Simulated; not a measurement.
Reactions of `[CH3][SnH]([F])[SH]`.

Calculated with an electronic-structure code (gas phase, PBE0-D4/def2-TZVP geometries, no zero-point term in ΔE). CBS: MP2 limit from def2 TZ/QZ plus the TZ coupled-cluster correction, frozen cores. This one scheme is used for every species, atoms too. DFT in def2-TZVPP. Open shells (•) are unrestricted, without spin–orbit coupling. Elements past krypton have def2 core potentials. For Se, Sn outer-core shells are correlated without core-valence functions, so the limit isn't a true one: a few kJ/mol of doubt a bond, and 10 to 20 or more in all where bonds break to atoms. Scalar relativity is left out up to krypton. Each species was taken in one conformer, which may not be the lowest.

```json
{"reaction": "`[CH3][SnH]([F])[SH]` + `[SiH3]`• → `[CH3][Sn]([F])[SH]`• + SiH₄", "B2PLYP (kJ/mol)": "-92", "MP2/CBS(def2) (kJ/mol)": "-79", "HF/CBS(def2) (kJ/mol)": "-72"}
{"reaction": "`[CH3][SnH]([F])[SH]` + CH₃OH → `C[O][SnH]([CH3])[SH]` + H–F", "B2PLYP (kJ/mol)": "44", "MP2/CBS(def2) (kJ/mol)": "28", "HF/CBS(def2) (kJ/mol)": "58"}
{"reaction": "`[CH3][SnH]([F])[SH]` + H₂O → `[CH3][SnH]([OH])[SH]` + H–F", "B2PLYP (kJ/mol)": "39", "MP2/CBS(def2) (kJ/mol)": "32", "HF/CBS(def2) (kJ/mol)": "48"}
{"reaction": "`[CH3][SnH]([F])[SH]` + H₂ → `[CH3][SnH2][F]` + H₂S", "B2PLYP (kJ/mol)": "47", "MP2/CBS(def2) (kJ/mol)": "66", "HF/CBS(def2) (kJ/mol)": "31"}
{"reaction": "`[CH3][SnH]([F])[SH]` + H₂O → `[CH3][SnH]([OH])[F]` + H₂S", "B2PLYP (kJ/mol)": "34", "MP2/CBS(def2) (kJ/mol)": "44", "HF/CBS(def2) (kJ/mol)": "32"}
{"reaction": "`[CH3][SnH]([F])[SH]` → H• + `[CH3][Sn]([F])[SH]`•", "B2PLYP (kJ/mol)": "306", "MP2/CBS(def2) (kJ/mol)": "318", "HF/CBS(def2) (kJ/mol)": "247"}
{"reaction": "`[CH3][SnH]([F])[SH]` → `[CH2]` (triplet) + `[F][SnH2][SH]`", "B2PLYP (kJ/mol)": "465", "MP2/CBS(def2) (kJ/mol)": "497", "HF/CBS(def2) (kJ/mol)": "321"}
{"reaction": "`[CH3][SnH]([F])[SH]` + `[F][Al]([Cl])[SeH]` → `C[Se][Al]([F])[Cl]` + `[F][SnH2][SH]`", "B2PLYP (kJ/mol)": "48", "MP2/CBS(def2) (kJ/mol)": "55", "HF/CBS(def2) (kJ/mol)": "45"}
{"reaction": "`[CH3][SnH]([F])[SH]` + H• → `[CH3][Sn]([F])[SH]`• + H₂", "B2PLYP (kJ/mol)": "-147", "MP2/CBS(def2) (kJ/mol)": "-123", "HF/CBS(def2) (kJ/mol)": "-104"}
{"reaction": "`[CH3][SnH]([F])[SH]` + NH₃ → `[CH3][SnH]([NH2])[F]` + H₂S", "B2PLYP (kJ/mol)": "66", "MP2/CBS(def2) (kJ/mol)": "69", "HF/CBS(def2) (kJ/mol)": "64"}
```

Task: Give the CCSD(T)/CBS values in the same order. (An estimate is asked.)

Result: The calculation gave: -80, 33, 36, 55, 40, 327, 479, 53, -134, 66 kJ/mol.

Largest T1 diagnostic: 0.016, for `[CH3][Sn]([F])[SH]`•.

Wall-clock times of runs on species here (2 to 13 atoms): PBE0-D4/def2-TZVPP single point (19 runs), 0.05 to 4.9 s each on 2 to 4 threads, plus one NVIDIA H100 GPU for one of the runs; CCSD(T)/def2-TZVPP single point (18 runs), 0.1 s to 8.6 min each on 2 to 4 threads, plus one NVIDIA H100 GPU for 2 of the runs; PBE0-D4/def2-TZVP relaxation (19 runs), 0.15 s to 2.9 min each on 2 to 4 threads, plus one NVIDIA H100 GPU for one of the runs; PBE0-D4/def2-TZVP vibrational analysis (18 runs), 0.15 s to 3.1 min each on 2 to 4 threads. They ran on various AMD EPYC, Arm Neoverse and Intel Xeon processors (where recorded). Some hosts and some GPUs were shared, and the program was a development build.
